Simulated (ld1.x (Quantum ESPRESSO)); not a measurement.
**Varying the TM potential for actinium**

Base potential:

ld1.x (Quantum ESPRESSO) 7.5 input, shortened:

```
&input
   title='Ac', zed=89., rel=1, dft='PBESOL', iswitch=3,
   config='[Rn] 5f-2 6d2 7s1 7p0'
 /
 &inputp
   pseudotype=2, tm=.true., lloc=-2, rcloc=3.65,
   nlcc=.true.
 /
4
7S  1  0   1.00   0.00  3.75  3.75  0.0
7P  2  1   0.00   0.00  3.25  3.25  0.0
6D  3  2   2.00   0.00  3.45  3.45  0.0
5F  4  3  -2.00   0.05  4.00  4.00  0.0
 &test
   configts(1)='6d2 7s1 7p0'
 /
```

Cutoffs, loose and tight: the cutoffs (Ry, on a coarse ladder) from which the occupation-weighted sum of valence levels, in a spherical-Bessel basis at the reference potential, stays within 10 and 1 mRy of its value at 400 Ry. They do not see the model core or the augmentation charge, which bear on the density cutoff. Test errors are all-electron minus pseudo excitation energies from the reference, over the configurations 6d1 7s2 7p0; 6d1 7s1 7p0; 6d1 7s0 7p0; 6d1 7s1 7p1; 6d0 7s2 7p1; 6d1 7s0 7p1; 6d1 7s0 7p2. A dash means not determined; rows that change the core or the reference have their own tests. The largest error is taken over the tests solved by every variant that gives reliable tests at all: 6d1 7s0 7p0; 6d1 7s0 7p1; 6d1 7s0 7p2; 6d1 7s1 7p1; 6d1 7s2 7p0.

For the base: The cutoffs count occupied waves only; the empty 7p level needs 21 Ry at the loose tolerance.

A true bound ghost makes a file unfit for plane-wave use even where its test errors are small: the radial tests pick states by their node count and pass the ghost by. Where a test does run into it, the solver fails or the error is huge.

The default core radius of the base comes out at 2.78 bohr.

```tsv
change	outcome	cutoff, loose	cutoff, tight	bound ghosts	largest test error (meV)
base	generated	8 Ry	10 Ry	p	-129
functional PBE	generated	8 Ry	10 Ry	p	-116
wave 5f channel at 0.05 Ry: rc 4.00 bohr becomes 5f channel at 0.05 Ry: rc 6.04 bohr	generated	8 Ry	10 Ry	p	-129
wave 6d (bound): rc 3.45 bohr becomes 6d (bound): rc 4.58 bohr	generated	8 Ry	8 Ry	p	-127
local potential the d channel	generated	8 Ry	10 Ry	p, s	+291
wave 7s (bound): rc 3.75 bohr becomes 7s (bound): rc 2.56 bohr	generated	25 Ry	35 Ry	s, p	-154
all radii but the core radius scaled by about 0.88 (s 3.32, p 2.88, d 3.04, f 3.54 bohr); local potential all-electron potential smoothed inside 3.22 bohr (lloc = -2)	generated	8 Ry	10 Ry	p	-128
core [Xe] 4f14 5d10, valence charge 11; reference 5f0 6s2 6p6 6d1 7s0 7p0; waves now 6p (bound): rc 2.65 bohr; 6d (bound): rc 4.10 bohr; 5f (bound): rc 2.15 bohr; 6s (bound): rc 1.65 bohr; local potential the s channel; core correction a·sin(br)/r model core inside 1.20 bohr	generated	45 Ry	80 Ry	none	+73 over the solved tests; 3 of 7 tests not solved or not reliable
core correction a·sin(br)/r model core inside 3.38 bohr	generated	8 Ry	10 Ry	p	-133
type ultrasoft; waves now 7s (bound): rcut 3.25, rcutus 3.75 bohr; 7s channel at 0.95 Ry: rcut 3.25, rcutus 3.75 bohr; 7p (bound): rcut 2.85, rcutus 3.25 bohr; 7p channel at 2.05 Ry: rcut 2.85, rcutus 3.25 bohr; 6d (bound): rcut 3.00, rcutus 3.45 bohr; 6d channel at 1.9 Ry: rcut 3.00, rcutus 3.45 bohr; 5f channel at 0.05 Ry: rcut 3.50, rcutus 4.00 bohr; 5f channel at 1.45 Ry: rcut 3.50, rcutus 4.00 bohr; local potential all-electron potential smoothed inside 3.45 bohr (lloc = -1); augmentation PSQ, inside the norm-conserving radii	failed: run_pseudo: Errors in PS-KS equation	–	–	–	–
```

Run times: 10 timed runs behind this (1 unconverged or failed) lasted 0.76 to 6.6 s of wall time each (median 1.8 s), on one thread (processor not recorded).
